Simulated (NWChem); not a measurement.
# AlH₄SF; SMILES of its parts S.[F][AlH2]

```xyz
7

Al    -0.6840    -0.9682     0.0163
H     -1.5447    -0.9272     1.3525
H     -1.3209    -0.9096    -1.4392
F      0.8369    -1.6619     0.1338
S      0.0885     1.5164     0.0959
H      0.9271     1.4315     1.1498
H      1.0863     1.4469    -0.8099
```
Atoms are numbered in this order, from 1.

Geometry: optimised at B3LYP/6-31G* (spherical d).

 Unshifted, non-relativistic core excitations; the lowest 4 roots alone, so stronger bands may lie above.

**Question.** List the first F K-edge excitations from PBE/6-311G** (spherical d), restricted-window TDA (NWChem).

**Answer.** 
```csv
state,energy (eV),dipole oscillator strength,leading excitation (squared amplitude)
S1,656.3,0.0001,1s of atom 4 or its equivalents → LUMO (1.00)
S2,656.6,0.0009,1s of atom 4 or its equivalents → LUMO+1 (1.00)
S3,657.8,0.0037,1s of atom 4 or its equivalents → LUMO+2 (0.98)
S4,658.1,0.0021,1s of atom 4 or its equivalents → LUMO+3 (0.98)
```
